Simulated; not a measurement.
`CC(=N)[SeH]` + H₂Se → `[SeH][SeH]` + `CC=N` at 500 K and 1 bar (ligand exchange at the Se–C bond).

Program: an electronic-structure code. Geometries: PBE0-D4/def2-TZVP. ΔE: electronic, gas phase. CBS: MP2 limit from def2 TZ/QZ plus the TZ coupled-cluster correction, frozen cores. For Se outer-core shells are correlated without core-valence functions, which leaves a few kJ/mol of doubt a bond. Scalar relativity is left out up to krypton. One conformer a species, not always the lowest.

```csv
species,CCSD(T)/CBS energy (Eh),H − E (kJ/mol),S (J/(mol·K))
`CC(=N)[SeH]`,-2534.50118,213.0,368.1
H₂Se,-2401.89790,53.1,237.8
`[SeH][SeH]`,-4802.61264,65.8,307.6
`CC=N`,-133.79309,207.6,299.1
```

H − E and S are ideal-gas, rigid-rotor, harmonic terms from PBE0-D4/def2-TZVP, for one conformer and one mirror image of each species. 1 Eh = 2625.50 kJ/mol, R = 8.31446 J/(mol·K).

Q: By hand: ΔE, ΔH, ΔS and ΔG.

A: ΔE = (-4802.61264) + (-133.79309) − (-2534.50118) − (-2401.89790) = -0.00665 Eh = -17.5 kJ/mol. Δ(H − E) = 65.8 + 207.6 − 213.0 − 53.1 = 7.3, so ΔH = -10.2 kJ/mol. ΔS = 307.6 + 299.1 − 368.1 − 237.8 = 0.8 J/(mol·K). ΔG = -10.2 − 500 × (0.8)/1000 = -10.6 kJ/mol.

Q: By hand: the equilibrium constant, and the temperature at which ΔG would vanish if ΔH and ΔS stayed fixed.

A: log₁₀ K = −ΔG/(RT ln 10) = 1.1. ΔH and −TΔS have one sign here, so there is no such temperature. One of them is within its doubt of zero, so this could turn.

The number of gas molecules stays the same, so ΔS is small and ΔH decides. A doubt of 5 kJ/mol in ΔE shifts log₁₀ K by 0.5 here. Other conformers and mirror images would add mixing entropy, several J/(mol·K) or more a flexible species. These are equilibria of isolated gas molecules and say nothing of rates. Largest T1 diagnostic: 0.012 (customary marks: 0.02 for closed shells, 0.045 for open ones).

Wall-clock times of runs on species here (3 to 9 atoms): PBE0-D4/def2-TZVP relaxation (4 runs), 3.7 to 25 s each; PBE0-D4/def2-TZVP vibrational analysis (4 runs), 4.5 to 84 s each. They ran on 2 to 4 threads of AMD EPYC 7R13 or Arm Neoverse V2 (where recorded). Some hosts were shared with other jobs. The program was a development build.
